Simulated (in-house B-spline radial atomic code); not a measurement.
Spin-orbit splittings of orbital energies (j = l + 1/2 less j = l - 1/2) and ratios of mean radii (lower j over upper j) along the 87-electron series, configuration [Xe] 4f14 5d10 5f7 6s2. Computed with a radial B-spline atomic code at the basis-set limit: Dirac-Hartree-Fock, average of the configuration, finite nuclei.

For ions that NIST doesn't list, the configuration is carried over from the isoelectronic series.

| ion | Z | splitting of 5d (eV) | radius ratio of 5d | splitting of 5p (eV) | radius ratio of 5p | splitting of 5f (eV) | radius ratio of 5f |
| --- | --- | --- | --- | --- | --- | --- | --- |
| No15+ | 102 | 17.81 | 0.9665 | 114.84 | 0.88451 | 3.2076 | 0.98504 |
| Lr16+ | 103 | ? | ? | ? | ? | ? | ? |
| Rf17+ | 104 | 20.475 | 0.96606 | 132.06 | 0.88034 | 3.9589 | 0.98498 |
| Db18+ | 105 | ? | ? | ? | ? | ? | ? |
| Sg19+ | 106 | 23.414 | 0.96554 | 151.48 | 0.87586 | 4.7965 | 0.98485 |
| Bh20+ | 107 | 24.991 | 0.96525 | 162.1 | 0.8735 | 5.2493 | 0.98476 |
| Hs21+ | 108 | 26.644 | 0.96493 | 173.38 | 0.87105 | 5.7257 | 0.98466 |
| Mt22+ | 109 | 28.373 | 0.96461 | 185.33 | 0.86853 | 6.2264 | 0.98455 |
| Ds23+ | 110 | 30.18 | 0.96426 | 198.02 | 0.8659 | 6.7521 | 0.98443 |
| Rg24+ | 111 | 32.069 | 0.9639 | 211.48 | 0.86318 | 7.3034 | 0.9843 |
| Cn25+ | 112 | 34.041 | 0.96353 | 225.76 | 0.86037 | 7.8811 | 0.98416 |
| Fl27+ | 114 | 38.243 | 0.96274 | 256.99 | 0.85444 | 9.1187 | 0.98386 |
| Mc28+ | 115 | 40.477 | 0.96232 | 274.06 | 0.85131 | 9.7799 | 0.9837 |
| Lv29+ | 116 | ? | ? | ? | ? | ? | ? |
| Ts30+ | 117 | 45.225 | 0.96146 | 311.37 | 0.84472 | 11.191 | 0.98336 |
| Og31+ | 118 | 47.742 | 0.96101 | 331.77 | 0.84125 | 11.942 | 0.98317 |

Fill in the row of Lr16+.

splitting of 5d (eV): 19.109; radius ratio of 5d: 0.96629; splitting of 5p (eV): 123.19; radius ratio of 5p: 0.88247; splitting of 5f (eV): 3.5728; radius ratio of 5f: 0.98502.

Fill in the row of Db18+.

splitting of 5d (eV): 21.909; radius ratio of 5d: 0.96581; splitting of 5p (eV): 141.48; radius ratio of 5p: 0.87814; splitting of 5f (eV): 4.3666; radius ratio of 5f: 0.98492.

Fill in the row of Lv29+.

splitting of 5d (eV): 42.804; radius ratio of 5d: 0.9619; splitting of 5p (eV): 292.15; radius ratio of 5p: 0.84807; splitting of 5f (eV): 10.47; radius ratio of 5f: 0.98353.

With what power of Z does the column «splitting of 5p (eV)» change over this range?

A fit of the logarithm of its size against log Z from Z = 102 to 118 has slope 7.27. An unscreened hydrogenic electron would give 4 at low Z; screening makes the apparent power larger near the neutral end, and relativity raises it again at high Z.

Run times: 16 timed runs behind this took 0.6 to 2.5 s of wall time each (median 1.4 s), on one thread (processor not recorded).
